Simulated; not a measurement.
A set of 12 reactions (substitution), with CCSD(T)/CBS values in kJ/mol:

```csv
reaction,ΔE
`CC(=O)C(C)C(C)=O` + `N=C1O[SiH]1O` → `CO[SiH]1OC1=N` + `CC(=O)CC(C)=O`,57.8
`FC[SiH]([SiH3])Cl` + `NB(N)O` → `NB(O)NCF` + `[SiH3][SiH2]Cl`,12.9
`C=CCC1CO1` + H₂Te → `C=CC[TeH]` + `C1CO1`,6.7
`C[NH][In]([Cl])[Cl]` + `[NH2][Al]([F])[Br]` → `C[NH][Al]([F])[Br]` + `[NH2][In]([Cl])[Cl]`,1.7
`CC(C)B(N)C(C)C` + `BN` → `BNC(C)C` + `CC(C)BN`,41.1
`C=C(O)OCF` + H–F → `C=C(O)F` + `OCF`,10.1
`C#CC(C)C` + `C[S][Sn][SH]` → `C[S][Sn][S]C` + `C#CCC`,40.3
`CCC[SiH2]S` + `[OH][Ge][Cl]` → `C[O][Ge][Cl]` + `CC[SiH2]S`,57.0
`CC(C)[O][Ge][O]C(C)C` + `BNC(C)C` → `BN(C(C)C)C(C)C` + `CC(C)[O][Ge][OH]`,-1.5
`C=CC(=C)CF` + `NBO` → `NBOCF` + `C=CC=C`,26.7
`COC(C)S` + `CB(O)F` → `COB(C)F` + `COCS`,77.8
`C[Si@H]1B[C@@H]1Br` + `[SH][Ti]([Cl])([Cl])[Cl]` → `C[S][Ti]([Cl])([Cl])[Cl]` + `BrC1B[SiH2]1`,46.0
```

Program: an electronic-structure code. Geometries: PBE0-D4/def2-TZVP. ΔE: electronic, gas phase. CCSD(T)/CBS adds triple-zeta CCSD(T) − MP2 to the extrapolated MP2 energy (def2 sets, frozen cores). This one scheme is used for every species. Functionals use def2-TZVPP. B3LYP here is the variant with VWN-RPA as its local correlation; programs differ in this. def2 core potentials past Kr. For Br, Ge, In, Sn, Te, Ti outer-core shells are correlated without core-valence functions, which leaves a few kJ/mol of doubt a bond. Scalar relativity is left out up to krypton. One conformer a species, not always the lowest.

Task: Give the mean, mean absolute and largest difference (level minus CCSD(T)/CBS, kJ/mol) for: PBE-D4, r2SCAN-D4, PBE0-D4, B2PLYP, PBE, B3LYP, SCS-MP2/def2-TZVPP, CCSD/def2-TZVPP, HF/def2-QZVPP, MP2/def2-QZVPP, SCS-MP2/def2-QZVPP, HF/CBS(def2), MP2/CBS(def2), CCSD/CBS(def2). (An estimate is asked.)

Result: the program gave:
```json
{"level": "PBE-D4", "mean": "-3.9", "mean absolute": "4.6", "largest": "-12.0"}
{"level": "r2SCAN-D4", "mean": "-1.7", "mean absolute": "4.2", "largest": "-11.1"}
{"level": "PBE0-D4", "mean": "-1.6", "mean absolute": "3.3", "largest": "-7.5"}
{"level": "B2PLYP", "mean": "-3.5", "mean absolute": "5.7", "largest": "12.6"}
{"level": "PBE", "mean": "-5.0", "mean absolute": "7.2", "largest": "-17.3"}
{"level": "B3LYP", "mean": "-6.0", "mean absolute": "9.9", "largest": "21.1"}
{"level": "SCS-MP2/def2-TZVPP", "mean": "-1.4", "mean absolute": "2.2", "largest": "-4.6"}
{"level": "CCSD/def2-TZVPP", "mean": "-0.5", "mean absolute": "3.7", "largest": "7.5"}
{"level": "HF/def2-QZVPP", "mean": "-4.8", "mean absolute": "13.1", "largest": "29.5"}
{"level": "MP2/def2-QZVPP", "mean": "1.8", "mean absolute": "3.4", "largest": "6.0"}
{"level": "SCS-MP2/def2-QZVPP", "mean": "-1.0", "mean absolute": "1.5", "largest": "-3.2"}
{"level": "HF/CBS(def2)", "mean": "-4.8", "mean absolute": "13.1", "largest": "29.5"}
{"level": "MP2/CBS(def2)", "mean": "2.1", "mean absolute": "4.1", "largest": "7.0"}
{"level": "CCSD/CBS(def2)", "mean": "0.2", "mean absolute": "1.6", "largest": "3.3"}
```

The largest T1 diagnostic in the set is 0.026, for `[SH][Ti]([Cl])([Cl])[Cl]` (customary mark 0.02).

CCSD(T)/CBS is a level of theory with its own doubt, and the functionals carry their triple-zeta basis error, so these figures describe this set and don't rank the functionals.

Wall times of runs on species here (2 to 24 atoms): PBE-D4/def2-TZVPP single point (47 runs), 0.2 to 12 s each on 2 to 8 threads, plus one NVIDIA H100 GPU for 7 of the runs; PBE0-D4/def2-TZVPP single point (47 runs), 0.15 to 14 s each on 2 to 8 threads, plus one NVIDIA H100 GPU for 7 of the runs; CCSD(T)/def2-QZVPP single point (7 runs), 0.75 to 29 s each on 2 threads, plus one NVIDIA H100 GPU for 4 of the runs; MP2/def2-QZVPP single point (40 runs), 4.3 to 60 s each on 2 to 8 threads, plus one NVIDIA H100 GPU for 7 of the runs; CCSD(T)/def2-TZVPP single point (47 runs), 0.25 s to 14 min each on 2 to 8 threads, plus one NVIDIA H100 GPU for 9 of the runs; PBE0-D4/def2-TZVP vibrational analysis (32 runs), 1.2 s to 5.2 min each on 2 to 8 threads, plus one NVIDIA H100 GPU for one of the runs. They ran on various AMD EPYC, Arm Neoverse and Intel Xeon processors (where recorded). Some hosts and some GPUs were shared, so the times are rough. The program was a development build.
